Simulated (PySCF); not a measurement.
Structure with atom numbers: `[SiH3:1][O:2][SiH2:3][O:4][SiH2:5][n:6]1[cH:7][cH:8][n:9][cH:10]1`; H(Xn) means a hydrogen on atom n.

GIAO PBE0/pcSseg-1 shifts (PySCF, gas phase, non-relativistic, equivalent atoms averaged), each against references optimised in the same way as the molecule (TMS, H2O, NH3).

On the GFN2-xTB geometry: Si5 -40.7, Si1 -42.5, Si3 -44.6, O4 76.4, O2 43.5, N9 311.3, N6 195.8, C10 141.9, C8 139.6, C7 122.4, H(C8) 7.64, H(C10) 7.45, H(C7) 7.16, H(Si5) 5.60, H(Si3) 5.03, H(Si1) 4.49 ppm.

Problem. What changes on the PBE0-D3(BJ)/def2-SVP geometry?

Solution. 
```csv
atoms,δ (ppm),change
Si5,-38.8,+1.9
Si1,-38.8,+3.7
Si3,-44.4,+0.2
O4,78.4,+2.0
O2,43.0,-0.5
N9,310.4,-0.9
N6,203.4,+7.6
C10,143.9,+2.0
C8,140.7,+1.1
C7,124.2,+1.8
H(C8),7.48,-0.16
H(C10),7.49,+0.04
H(C7),7.18,+0.02
H(Si5),5.43,-0.17
H(Si3),5.00,-0.03
H(Si1),4.28,-0.21
```

Bonds between heavy atoms that differ most (equivalent bonds averaged): O4–Si5 1.608 → 1.639 Å, Si1–O2 1.629 → 1.659 Å, Si3–O4 1.632 → 1.661 Å, O2–Si3 1.609 → 1.632 Å, Si5–N6 1.752 → 1.775 Å. Mean change of bonds to hydrogen: Si–H +0.030 Å, C–H +0.018 Å. The two structures also differ in conformation, which adds to the changes.

Timing: of two timed runs behind this (PBE0/pcSseg-1 NMR shielding; inputs of 20 atoms), the shorter needed 56 s of wall time and the longer 61 s, on one thread (processor not recorded).
